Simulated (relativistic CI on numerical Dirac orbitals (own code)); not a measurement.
## One change at a time: Rf95+

Base calculation: Dirac-Coulomb-Breit CI, orbitals from a KLI potential per configuration, a model potential for QED, unscaled Slater integrals.

Configuration list (outside the closed core 1s2): 2s²2p⁵, 2s2p⁶, 2s²2p⁴3s, 2s²2p⁴3p, 2s²2p⁴3d, 2p⁶3s, 2p⁶3p, 2s2p⁵3s, 2p⁶3d, 2s2p⁵3p, 2s²2p⁴4s, 2s2p⁵3d, 2s²2p⁴4p, 2s²2p⁴4d, 2s²2p⁴4f, 2s²2p³3s², 2s²2p³3s3p, 2s²2p⁴5s, 2s²2p³3s3d, 2s²2p⁴5p, 2s²2p³3p², 2s²2p⁴5d, 2s²2p⁴5f, 2s²2p⁴5g, 2s²2p³3p3d, 2s2p⁵4s, 2s2p⁴3s², 2s²2p³3d², 2s2p⁵4p, 2s2p⁵4d, 2s2p⁴3s3p, 2s2p⁵4f, 2s2p⁴3s3d, 2s2p⁴3p², 2s2p⁴3p3d, 2s2p⁵5s. Levels of other configurations are missing.

Variants: (1) valence Slater integrals scaled by 0.9; (2) configuration mixing switched off. Shifts of the energy above 2s²2p⁵ ²P°3/2, in eV, for the lowest level and the first level of each name with at least 55 % of one term (blank where a level changes its place among those of its configuration and J or its character, or is not in the variant):

```csv
Level,Base,Δ(1),Δ(2)
2s²2p⁵ ²P°3/2,0.0,0.0,0.0
2s²2p⁵ ²P°1/2,7335.7,+0.4,-2.0
2s2p⁶ ²S1/2,8174.4,+0.3,-0.5
2s²2p⁴3s ⁴P5/2,16329.5,+1.7,-0.8
2s²2p⁴3s ²P3/2,16348.3,-0.1,-0.9
2s²2p⁴3s ²S1/2,16441.7,-6.8,+0.6
2s²2p⁴3p ²P°1/2,16675.3,-4.8,+0.4
2s²2p⁴3p ⁴D°7/2,18671.2,+1.7,-1.5
2s²2p⁴3d ²D3/2,19004.2,-6.7,+0.2
2s²2p⁴3d ⁴F9/2,19316.4,+2.2,-1.9
2s²2p⁴3d ²P1/2,19340.5,+0.5,-2.2
2s²2p⁴3s ⁴P3/2,23706.8,+3.7,-1.4
2s²2p⁴3s ²D5/2,23720.8,-0.3,-1.9
2s²2p⁴3s ²P1/2,23722.3,+2.0,-1.8
2s²2p⁴3s ²D3/2,23734.1,-1.2,-1.5
2s²2p⁴4s ⁴P5/2,24302.2,+1.1,-3.8
2s²2p⁴4s ²P3/2,24308.2,+0.6,-3.6
2s²2p⁴4s ²S1/2,24410.8,-7.0,-3.7
2s2p⁵3s ⁴P°5/2,24424.2,+6.7,-2.3
2s2p⁵3s ²P°3/2,24474.9,+2.1,-3.3
2s²2p⁴4p ²P°1/2,24504.5,-6.3,-3.0
2s2p⁵3s ²P°1/2,24583.4,-7.5,-1.6
```

At this charge energies of transitions that change n are usually good to better than 1 %, and those within a shell (Δn = 0) to a few per cent.

Ionisation energy from the two ground configurations alone: base 33552.5 eV. The NIST ASD value (theoretical) is 33600 eV.

LS names give the leading component of a level, which can be under half, so a name can repeat, a term be missing and a line seem to break the LS rules.

Timing: 3 timed runs behind this took 2.9 to 3 s of wall time each, on one thread (processor not recorded).
